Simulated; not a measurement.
Values are calculated unless marked as measured or tabulated.
Species: Rf I. Configuration: [Rn] 5f14 6d3 7s1 (not the ground configuration).

Level of theory: Dirac Kohn-Sham, PBE, spin-unpolarised, spherical densities, finite nucleus; open shells are shared between the two j in proportion to 2j + 1; Fermi nuclear charge, rms radius 5.95 fm (estimated from 0.836 A^(1/3) + 0.57 fm) (a radial shooting solver on a logarithmic mesh with Libxc functionals).

Energy parts (Ry):
part                        energy
total                  -77425.6921
kinetic                102708.5089
electron-nucleus      -207231.0997
Hartree                 28308.3675
exchange-correlation    -1211.4688

Orbitals (lengths in bohr, moments of r in powers of bohr):
| orbital | occ. | eigenvalue (Ry) | <r^4> | <r> |
|---|---|---|---|---|
| 1s1/2 | 2 | -11548.14 | 9.894e-08 | 0.01125 |
| 2s1/2 | 2 | -2265.532 | 0.00001250 | 0.04625 |
| 2p1/2 | 2 | -2198.698 | 6.793e-06 | 0.03662 |
| 2p3/2 | 4 | -1670.124 | 0.00001646 | 0.04863 |
| 3s1/2 | 2 | -593.3740 | 0.0004451 | 0.1214 |
| 3p1/2 | 2 | -561.6555 | 0.0003663 | 0.1130 |
| 3p3/2 | 4 | -436.0439 | 0.0006947 | 0.1344 |
| 3d3/2 | 4 | -386.2854 | 0.0004255 | 0.1151 |
| 3d5/2 | 6 | -362.9515 | 0.0005051 | 0.1211 |
| 4s1/2 | 2 | -161.6058 | 0.008539 | 0.2612 |
| 4p1/2 | 2 | -146.5505 | 0.008391 | 0.2575 |
| 4p3/2 | 4 | -111.8577 | 0.01468 | 0.2977 |
| 4d3/2 | 4 | -88.22279 | 0.01438 | 0.2903 |
| 4d5/2 | 6 | -82.21968 | 0.01659 | 0.3016 |
| 4f5/2 | 6 | -51.08567 | 0.01469 | 0.2826 |
| 4f7/2 | 8 | -49.37998 | 0.01571 | 0.2879 |
| 5s1/2 | 2 | -38.19166 | 0.1337 | 0.5260 |
| 5p1/2 | 2 | -31.79078 | 0.1513 | 0.5391 |
| 5p3/2 | 4 | -22.49757 | 0.2686 | 0.6223 |
| 5d3/2 | 4 | -13.14997 | 0.3950 | 0.6730 |
| 5d5/2 | 6 | -11.79234 | 0.4653 | 0.7006 |
| 5f5/2 | 6 | -1.33416 | 2.220 | 0.9305 |
| 5f7/2 | 8 | -1.11512 | 2.635 | 0.9615 |
| 6s1/2 | 2 | -5.57494 | 3.100 | 1.145 |
| 6p1/2 | 2 | -3.58440 | 4.825 | 1.263 |
| 6p3/2 | 4 | -2.09250 | 11.24 | 1.545 |
| 6d3/2 | 1.2 | -0.17946 | 200.6 | 2.744 |
| 6d5/2 | 1.8 | -0.11942 | 372.2 | 3.129 |
| 7s1/2 | 1 | -0.41860 | 256.5 | 3.330 |

The highest occupied level is 6d5/2 at -1.625 eV. The density falls to 0.001 e/bohr^3 at r = 4.99 bohr.

Timing: the run behind this took 0.3 s of wall time on one thread (processor not recorded).
